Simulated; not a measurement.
A nudged elastic band was laid between two geometries of C2H5NSSi (10 atoms, charge 0, multiplicity 1).

Method: RKS BHLYP-D4/def2-mTZVP.

* movable images: 7
* climbing image: yes
* spring: 5.0 eV/Å²
* optimiser: quadratic models (default)
* start path: IDPP
* force threshold: 0.05 eV/Å
* iteration limit: 60
* end points: relaxed

Image 0:

```xyz
10
Properties=species:S:1:pos:R:3
N 0.138 0.235 1.938
Si 0.471 -0.492 0.442
C -0.760 -1.075 -0.703
C -0.188 0.053 -1.142
S -0.459 1.056 -2.540
H 0.817 0.303 2.669
H -0.723 0.694 2.160
H 1.816 -1.062 0.561
H -1.548 -1.704 -1.078
H 0.519 1.942 -2.304
```

Image 8:

```xyz
10
Properties=species:S:1:pos:R:3
N 0.144 0.086 2.070
Si 0.578 -0.458 0.524
C -0.575 -0.819 -0.785
C 0.090 0.317 -1.026
S 0.111 1.557 -2.237
H 0.778 0.064 2.844
H -0.695 0.593 2.270
H 1.875 -1.124 0.676
H -1.356 -1.343 -1.307
H -0.868 1.075 -3.027
```

Question: What changes between the two ends?

Answer: No bond is made or broken. The dihedral C3–C4–S5–H10 goes from -178 to 1°.

Question: Give the energies along the band, and the barrier.

Answer: The forces met the threshold. The highest image is number 4 of 0 to 8, 0.286 eV above the ends, which have the same energy within 2 meV. A vibrational analysis at the climbing image gives one clearly imaginary mode, 312i cm⁻¹: a first-order saddle point.

| image | path coordinate (Å) | energy (eV) | dihedral C3–C4–S5–H10 (°) |
| --- | --- | --- | --- |
| 0 | 0.00 | 0.000 | -178 |
| 1 | 0.43 | 0.030 | -161 |
| 2 | 0.86 | 0.123 | -139 |
| 3 | 1.29 | 0.233 | -114 |
| 4 | 1.72 | 0.286 | -85 |
| 5 | 2.10 | 0.240 | -60 |
| 6 | 2.48 | 0.129 | -34 |
| 7 | 2.86 | 0.031 | -13 |
| 8 | 3.24 | 0.000 | 1 |

Question: What is the geometry of the highest image?

Answer: 
```xyz
10
Properties=species:S:1:pos:R:3:forces:R:3
N -0.240 -0.125 2.071 0.01 0.01 -0.01
Si 0.496 -0.342 0.559 -0.01 -0.01 0.01
C -0.373 -0.888 -0.922 -0.01 0.00 0.01
C -0.060 0.405 -0.973 0.00 0.01 -0.01
S -0.417 1.702 -2.146 0.00 -0.01 0.00
H 0.271 -0.169 2.930 0.00 0.00 0.00
H -1.190 0.161 2.199 0.00 0.00 -0.01
H 1.895 -0.687 0.830 0.00 0.00 0.00
H -0.914 -1.543 -1.584 0.00 0.00 0.00
H 0.616 1.435 -2.960 0.00 0.00 0.00
```

Question: What are the harmonic wavenumbers there?

Answer: 312i, 122, 205, 254, 275, 339, 387, 463, 691, 732, 791, 857, 897, 972, 990, 1031, 1147, 1615, 1678, 2327, 2737, 3253, 3699, 3796 cm⁻¹.

Time of the run: 2.3 min on 2 threads of Arm Neoverse V1 (shared host), peak memory 0.26 GiB.
